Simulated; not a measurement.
Species: Ge29H34(CH3)2 nanodot, groups spread as far apart as possible (charge 0, multiplicity 1).

All values below come from an electronic-structure code with PBE-D3(BJ)/def2-SVP. No frequencies were computed at this level.

Input:
```yaml
crystal:
  periodic: [false, false, false]
  atoms:
    - { symbol: Ge, position_ang: [0.00005, -0.00008, -0.149378] }
    - { symbol: Ge, position_ang: [-1.470197, -1.46875, 1.308452] }
    - { symbol: Ge, position_ang: [-1.472467, 1.472987, -1.597147] }
    - { symbol: Ge, position_ang: [1.472618, -1.473451, -1.597012] }
    - { symbol: Ge, position_ang: [1.469522, 1.469571, 1.308001] }
    - { symbol: Ge, position_ang: [-2.908791, -2.90874, -0.129781] }
    - { symbol: Ge, position_ang: [-2.859897, -0.045594, -2.981338] }
    - { symbol: Ge, position_ang: [-2.84048, 0.035618, 2.722559] }
    - { symbol: Ge, position_ang: [-2.858432, 2.859934, -0.077841] }
    - { symbol: Ge, position_ang: [-0.045968, -2.861067, -2.980853] }
    - { symbol: Ge, position_ang: [0.032701, -2.838263, 2.724508] }
    - { symbol: Ge, position_ang: [0.046415, 2.860679, -2.980907] }
    - { symbol: Ge, position_ang: [-0.033756, 2.840645, 2.722343] }
    - { symbol: Ge, position_ang: [2.857835, -2.858678, -0.075632] }
    - { symbol: Ge, position_ang: [2.85949, 0.044118, -2.982539] }
    - { symbol: Ge, position_ang: [2.838488, -0.033637, 2.724387] }
    - { symbol: Ge, position_ang: [2.910824, 2.906319, -0.130791] }
    - { symbol: Ge, position_ang: [-4.242243, -1.541922, -1.657241] }
    - { symbol: Ge, position_ang: [-4.231983, 1.528732, 1.412654] }
    - { symbol: Ge, position_ang: [-1.543017, -4.243212, -1.657487] }
    - { symbol: Ge, position_ang: [-1.538445, -1.539118, -4.361906] }
    - { symbol: Ge, position_ang: [-1.5325, 1.533606, 4.109107] }
    - { symbol: Ge, position_ang: [-1.52579, 4.2328, 1.411956] }
    - { symbol: Ge, position_ang: [1.524404, -4.230636, 1.414314] }
    - { symbol: Ge, position_ang: [1.530183, -1.530478, 4.111591] }
    - { symbol: Ge, position_ang: [1.538888, 1.539089, -4.362397] }
    - { symbol: Ge, position_ang: [1.545135, 4.24143, -1.657792] }
    - { symbol: Ge, position_ang: [4.230291, -1.527279, 1.415614] }
    - { symbol: Ge, position_ang: [4.243465, 1.538257, -1.658089] }
    - { symbol: H, position_ang: [-3.774502, 0.792769, -3.890185] }
    - { symbol: H, position_ang: [-3.751441, -0.814113, 3.626496] }
    - { symbol: H, position_ang: [-3.764139, 3.766132, -0.926566] }
    - { symbol: H, position_ang: [0.792598, -3.775738, -3.889482] }
    - { symbol: H, position_ang: [-0.817978, -3.748803, 3.628051] }
    - { symbol: H, position_ang: [-0.79168, 3.776037, -3.889238] }
    - { symbol: H, position_ang: [0.816549, 3.751277, 3.626044] }
    - { symbol: H, position_ang: [3.764182, -3.765842, -0.922704] }
    - { symbol: H, position_ang: [3.773422, -0.794951, -3.891428] }
    - { symbol: H, position_ang: [3.749453, 0.816574, 3.627974] }
    - { symbol: H, position_ang: [-4.954482, -2.483601, -2.622325] }
    - { symbol: H, position_ang: [-5.427268, -0.856054, -0.995403] }
    - { symbol: H, position_ang: [-5.399555, 0.844162, 0.723438] }
    - { symbol: H, position_ang: [-4.951102, 2.475954, 2.36339] }
    - { symbol: H, position_ang: [-2.486861, -4.952423, -2.622831] }
    - { symbol: H, position_ang: [-0.859145, -5.430457, -0.997568] }
    - { symbol: H, position_ang: [-2.488203, -2.488161, -5.078707] }
    - { symbol: H, position_ang: [-0.851525, -0.852973, -5.529521] }
    - { symbol: H, position_ang: [-2.48684, 2.488731, 4.813143] }
    - { symbol: H, position_ang: [-0.853164, 0.854107, 5.284794] }
    - { symbol: H, position_ang: [-2.472119, 4.953692, 2.362215] }
    - { symbol: H, position_ang: [-0.839874, 5.398999, 0.721753] }
    - { symbol: H, position_ang: [0.837884, -5.396695, 0.724437] }
    - { symbol: H, position_ang: [2.470106, -4.952383, 2.364547] }
    - { symbol: H, position_ang: [0.849889, -0.850021, 5.28613] }
    - { symbol: H, position_ang: [2.484058, -2.484886, 4.817199] }
    - { symbol: H, position_ang: [0.853115, 0.854049, -5.531331] }
    - { symbol: H, position_ang: [2.489667, 2.488489, -5.077426] }
    - { symbol: H, position_ang: [0.861458, 5.427757, -0.995987] }
    - { symbol: H, position_ang: [2.487209, 4.951966, -2.623761] }
    - { symbol: H, position_ang: [4.948449, -2.474668, 2.366946] }
    - { symbol: H, position_ang: [5.398969, -0.843371, 0.727598] }
    - { symbol: H, position_ang: [5.428011, 0.85151, -0.996331] }
    - { symbol: H, position_ang: [4.956219, 2.480994, -2.621841] }
    - { symbol: C, position_ang: [-4.046992, -4.046003, 1.04517] }
    - { symbol: H, position_ang: [-4.676771, -4.697308, 0.445746] }
    - { symbol: H, position_ang: [-4.682872, -3.421856, 1.667714] }
    - { symbol: H, position_ang: [-3.422997, -4.660094, 1.689376] }
    - { symbol: C, position_ang: [4.049784, 4.043237, 1.043946] }
    - { symbol: H, position_ang: [4.658711, 3.418735, 1.692631] }
    - { symbol: H, position_ang: [3.426963, 4.684686, 1.66215] }
    - { symbol: H, position_ang: [4.70637, 4.667566, 0.444489] }
basis:
  gaussian: { orbitals: def2-svp }
hamiltonian:
  xc: pbe
  dispersion: d3bj
relax:
  max_steps: 150
  f_tol: 0.02
scf:
  lower_state_search: "off"
```

Output:

```
Functional definition: PBE
these checks for a lower state are left out or cut short: stability, starts, cluster_reference, orbital_swaps, neighbouring_geometries, increment
12815 factors; their error is unknown
mean field evaluation 1: about -1641289.6747 eV, gradient 1.3e2 eV
mean field evaluation 2: about -1641233.4360 eV, gradient 1.9e2 eV
mean field evaluation 4: about -1641313.5474 eV, gradient 2.3e1 eV
mean field evaluation 8: about -1641315.2416 eV, gradient 1.9e0 eV
mean field evaluation 16: about -1641314.2448 eV, gradient 6.8e-2 eV
mean field -1641314.24481190 eV, -60317.1859740845 hartree, gradient 4.4e-6 eV, S^2 0.000000; 0 other end points of the search recorded, 0 dependent functions left out
reference -1641314.24492589 eV, -60317.1859782736 hartree; 490, 490 occupied and 666, 666 virtual orbitals, 12815 factors
relax step   1: F+E_penalty+E_count = -1641319.32375311 eV  Δ(F+E_penalty+E_count) = +0.000e0 eV  max|allowed force component| = 4.914e-1 eV/Å  Δτ_max = 0.0000 Å  (26 SCF iters, accepted)
these checks for a lower state are left out or cut short: stability, starts, cluster_reference, orbital_swaps, neighbouring_geometries, increment
12815 factors; their error is unknown
mean field evaluation 32: about -1641315.4171 eV, gradient 2.6e1 eV
mean field -1641314.77109683 eV, -60317.2053146988 hartree, gradient 6.4e-6 eV, S^2 0.000000; 0 other end points of the search recorded, 0 dependent functions left out
reference -1641314.77120838 eV, -60317.2053187981 hartree; 490, 490 occupied and 666, 666 virtual orbitals, 12815 factors
relax step   2: F+E_penalty+E_count = -1641319.96247889 eV  Δ(F+E_penalty+E_count) = -6.387e-1 eV  max|allowed force component| = 2.266e-1 eV/Å  Δτ_max = 0.1979 Å  (21 SCF iters, accepted)
these checks for a lower state are left out or cut short: stability, starts, cluster_reference, orbital_swaps, neighbouring_geometries, increment
12815 factors; their error is unknown
mean field -1641314.95138963 eV, -60317.2119403369 hartree, gradient 1.2e-6 eV, S^2 0.000000; 0 other end points of the search recorded, 0 dependent functions left out
reference -1641314.95150182 eV, -60317.2119444598 hartree; 490, 490 occupied and 666, 666 virtual orbitals, 12815 factors
relax step   3: F+E_penalty+E_count = -1641320.10371328 eV  Δ(F+E_penalty+E_count) = -1.412e-1 eV  max|allowed force component| = 8.019e-2 eV/Å  Δτ_max = 0.1001 Å  (22 SCF iters, accepted)
these checks for a lower state are left out or cut short: stability, starts, cluster_reference, orbital_swaps, neighbouring_geometries, increment
12815 factors; their error is unknown
mean field -1641314.97421167 eV, -60317.2127790315 hartree, gradient 1.6e-6 eV, S^2 0.000000; 0 other end points of the search recorded, 0 dependent functions left out
reference -1641314.97432382 eV, -60317.2127831531 hartree; 490, 490 occupied and 666, 666 virtual orbitals, 12815 factors
relax step   4: F+E_penalty+E_count = -1641320.12232756 eV  Δ(F+E_penalty+E_count) = -1.861e-2 eV  max|allowed force component| = 1.995e-2 eV/Å  Δτ_max = 0.0548 Å  (22 SCF iters, accepted)
Total energy: -1641320.12243972 eV, -60317.4019729227 hartree
Atom 0 at    -0.000092     0.000082    -0.136807 Å, force     0.000041     0.000003     0.000674 eV/Å
Atom 1 at    -1.422743    -1.421090     1.276489 Å, force    -0.002212    -0.001952    -0.005898 eV/Å
Atom 2 at    -1.421360     1.422183    -1.555368 Å, force     0.005520    -0.005638     0.004707 eV/Å
Atom 3 at     1.421517    -1.422637    -1.554410 Å, force    -0.005474     0.005517     0.004754 eV/Å
Atom 4 at     1.422164     1.421926     1.276219 Å, force     0.001832     0.002330    -0.005943 eV/Å
Atom 5 at    -2.859345    -2.857874    -0.114769 Å, force    -0.001971    -0.001267     0.019955 eV/Å
Atom 6 at    -2.839745    -0.013637    -2.963544 Å, force    -0.002441     0.006290    -0.003658 eV/Å
Atom 7 at    -2.830449     0.009185     2.701735 Å, force    -0.004926    -0.008755     0.001256 eV/Å
Atom 8 at    -2.835252     2.836767    -0.120627 Å, force    -0.002091     0.002207    -0.010908 eV/Å
Atom 9 at    -0.014274    -2.841100    -2.962474 Å, force     0.006343    -0.002286    -0.003773 eV/Å
Atom 10 at     0.005897    -2.828911     2.703226 Å, force    -0.008571    -0.005111     0.001122 eV/Å
Atom 11 at     0.015158     2.840050    -2.963337 Å, force    -0.006234     0.002434    -0.003787 eV/Å
Atom 12 at    -0.007138     2.830880     2.701223 Å, force     0.008847     0.005024     0.001116 eV/Å
Atom 13 at     2.834830    -2.836234    -0.118065 Å, force     0.001978    -0.002337    -0.010784 eV/Å
Atom 14 at     2.840192     0.012117    -2.963326 Å, force     0.002591    -0.006365    -0.003396 eV/Å
Atom 15 at     2.828930    -0.007381     2.703311 Å, force     0.005010     0.008491     0.001346 eV/Å
Atom 16 at     2.860188     2.856957    -0.115387 Å, force     0.001380     0.001853     0.019952 eV/Å
Atom 17 at    -4.248289    -1.526517    -1.640218 Å, force    -0.000694    -0.009856    -0.016242 eV/Å
Atom 18 at    -4.251872     1.519647     1.389869 Å, force     0.002871     0.016091     0.010828 eV/Å
Atom 19 at    -1.528891    -4.248177    -1.639713 Å, force    -0.009665    -0.000711    -0.016327 eV/Å
Atom 20 at    -1.521121    -1.521948    -4.380434 Å, force    -0.011248    -0.011276     0.002908 eV/Å
Atom 21 at    -1.520110     1.521670     4.122290 Å, force    -0.011404     0.011408     0.001039 eV/Å
Atom 22 at    -1.516743     4.252961     1.389053 Å, force    -0.016007    -0.002844     0.010832 eV/Å
Atom 23 at     1.515645    -4.251598     1.391860 Å, force     0.016023     0.002829     0.010762 eV/Å
Atom 24 at     1.517897    -1.518728     4.124411 Å, force     0.011539    -0.011584     0.000589 eV/Å
Atom 25 at     1.522510     1.520827    -4.380669 Å, force     0.011375     0.011280     0.002960 eV/Å
Atom 26 at     1.529923     4.247146    -1.640634 Å, force     0.010007     0.000664    -0.016208 eV/Å
Atom 27 at     4.250699    -1.518755     1.392861 Å, force    -0.002913    -0.016116     0.010812 eV/Å
Atom 28 at     4.249063     1.524512    -1.639923 Å, force     0.000733     0.009534    -0.016273 eV/Å
Atom 29 at    -3.738617     0.897017    -3.860425 Å, force     0.000227    -0.001673     0.000466 eV/Å
Atom 30 at    -3.729413    -0.904429     3.597625 Å, force     0.001096     0.002514     0.000498 eV/Å
Atom 31 at    -3.732021     3.733907    -1.033134 Å, force    -0.000035     0.000018     0.003531 eV/Å
Atom 32 at     0.896469    -3.740588    -3.858641 Å, force    -0.001758     0.000166     0.000460 eV/Å
Atom 33 at    -0.908663    -3.727189     3.598849 Å, force     0.002355     0.001070     0.000384 eV/Å
Atom 34 at    -0.895032     3.739762    -3.859847 Å, force     0.001722    -0.000278     0.000436 eV/Å
Atom 35 at     0.907130     3.729484     3.596806 Å, force    -0.002517    -0.001079     0.000503 eV/Å
Atom 36 at     3.732165    -3.734011    -1.029395 Å, force    -0.000027     0.000013     0.003453 eV/Å
Atom 37 at     3.738620    -0.899279    -3.859889 Å, force    -0.000106     0.001729     0.000496 eV/Å
Atom 38 at     3.727672     0.906693     3.598968 Å, force    -0.001099    -0.002399     0.000340 eV/Å
Atom 39 at    -4.926854    -2.515624    -2.640329 Å, force     0.005393    -0.000036     0.000545 eV/Å
Atom 40 at    -5.386542    -0.770409    -0.899869 Å, force     0.001520     0.005847     0.006218 eV/Å
Atom 41 at    -5.381369     0.766309     0.636036 Å, force     0.002398    -0.006142    -0.004731 eV/Å
Atom 42 at    -4.928786     2.513220     2.384396 Å, force     0.004650     0.000596     0.001680 eV/Å
Atom 43 at    -2.518693    -4.925307    -2.640150 Å, force     0.000095     0.005436     0.000828 eV/Å
Atom 44 at    -0.774396    -5.387484    -0.899381 Å, force     0.005956     0.001341     0.006266 eV/Å
Atom 45 at    -2.514870    -2.515260    -5.058479 Å, force    -0.001683    -0.001624     0.003191 eV/Å
Atom 46 at    -0.765876    -0.767536    -5.507929 Å, force     0.005943     0.005842     0.001230 eV/Å
Atom 47 at    -2.515244     2.517455     4.795239 Å, force    -0.000084     0.000087    -0.005323 eV/Å
Atom 48 at    -0.768493     0.769907     5.254242 Å, force     0.005367    -0.005388    -0.002276 eV/Å
Atom 49 at    -2.509457     4.931298     2.383458 Å, force    -0.000660    -0.004691     0.001735 eV/Å
Atom 50 at    -0.762539     5.381400     0.634486 Å, force     0.006122    -0.002456    -0.004692 eV/Å
Atom 51 at     0.761214    -5.380037     0.637504 Å, force    -0.006127     0.002537    -0.004589 eV/Å
Atom 52 at     2.508030    -4.929999     2.386534 Å, force     0.000760     0.004714     0.001873 eV/Å
Atom 53 at     0.765467    -0.766116     5.255252 Å, force    -0.005374     0.005377    -0.002289 eV/Å
Atom 54 at     2.512649    -2.513932     4.798764 Å, force     0.000088    -0.000126    -0.005313 eV/Å
Atom 55 at     0.767952     0.766868    -5.508910 Å, force    -0.005994    -0.005945     0.001111 eV/Å
Atom 56 at     2.516979     2.514137    -5.057692 Å, force     0.001545     0.001550     0.003142 eV/Å
Atom 57 at     0.775490     5.386412    -0.900146 Å, force    -0.005873    -0.001464     0.006289 eV/Å
Atom 58 at     2.519417     4.924359    -2.641287 Å, force    -0.000021    -0.005380     0.000588 eV/Å
Atom 59 at     4.926619    -2.512239     2.388159 Å, force    -0.004619    -0.000614     0.001686 eV/Å
Atom 60 at     5.380962    -0.766040     0.639563 Å, force    -0.002346     0.006245    -0.004684 eV/Å
Atom 61 at     5.386577     0.767976    -0.898885 Å, force    -0.001502    -0.005883     0.006123 eV/Å
Atom 62 at     4.928628     2.513254    -2.639728 Å, force    -0.005513     0.000093     0.000689 eV/Å
Atom 63 at    -3.986298    -3.984234     1.072927 Å, force    -0.000974    -0.001553    -0.012284 eV/Å
Atom 64 at    -4.635218    -4.640569     0.461069 Å, force    -0.003075    -0.002443     0.009428 eV/Å
Atom 65 at    -4.619739    -3.338376     1.711669 Å, force     0.003700     0.004036    -0.001420 eV/Å
Atom 66 at    -3.340401    -4.610187     1.719002 Å, force     0.003662     0.003393    -0.001914 eV/Å
Atom 67 at     3.987977     3.982794     1.072010 Å, force     0.001525     0.000920    -0.012221 eV/Å
Atom 68 at     4.611766     3.336225     1.719506 Å, force    -0.003256    -0.003621    -0.001953 eV/Å
Atom 69 at     3.342999     4.618561     1.709322 Å, force    -0.004099    -0.003775    -0.001298 eV/Å
Atom 70 at     4.646449     4.629388     0.459989 Å, force     0.002379     0.003188     0.009384 eV/Å
Dipole moment:     0.000041    -0.000028     0.157254 e Å
Checks for a lower state left out: stability, starts, cluster_reference, orbital_swaps, neighbouring_geometries, increment
```

Cost: about 23 core-minutes (a rough figure).
